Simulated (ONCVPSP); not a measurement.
## PBE ONCV dataset for thorium, non-relativistic all-electron reference.

- Element: thorium (Th)
- Generator: ONCVPSP 4.0.1
- Type: optimised norm-conserving Vanderbilt (ONCV)
- Functional: PBE
- Relativity: non-relativistic
- Frozen core: [Xe] 4f14 5d10 6s2
- Valence charge: 10
- Reference configuration: 6p6 6d3 7s1
- Partial waves: 7s: rc 4.00 bohr, ncon 4, nbas 9, qcut 1.5 1/bohr, 2 projectors, debl 2.2 Ha; 6p: rc 2.65 bohr, ncon 4, nbas 8, qcut 4.5 1/bohr, 2 projectors, debl 1.3 Ha; 6d: rc 3.35 bohr, ncon 4, nbas 9, qcut 4.1 1/bohr, 2 projectors, debl 0.5 Ha; f scattering state at 0.28 Ha: rc 3.20 bohr, ncon 5, nbas 10, qcut 3.5 1/bohr, 2 projectors, debl 3.7 Ha
- Local potential: polynomial inside 2.20 bohr (lpopt 5, dvloc0 2 Ha)
- Core correction: Teter function, fcfact 3.75, rcfact 1.3

In the f channel the program set the typed energies aside and used -0.314, 3.386 Ha.

What the tests gave:

```json
{
  "Cutoffs needed": "6.9 Ha and 8.9 Ha (the cutoffs (Ha) at which the residual kinetic energy of the hardest occupied pseudo-wave falls to 1 and 0.1 mHa per electron) The cutoffs count occupied waves only; projector 2 of the f channel, the hardest unoccupied one, needs 52 Ha at the loose tolerance.",
  "Ghost test": "no bound ghost flagged but for a GHOST(-) flag that falls on a real empty level of the atom; GHOST(+) flagged for s at 6.2 eV, s at 70.4 eV",
  "Configuration tests": "4 of 4 tests not solved or not reliable",
  "rms error of d²Exc/dni dnj": "2.42 mHa without and 0.73 mHa with the model core"
}
```

Generation and tests took about 6.1 s on one core of a shared server CPU.
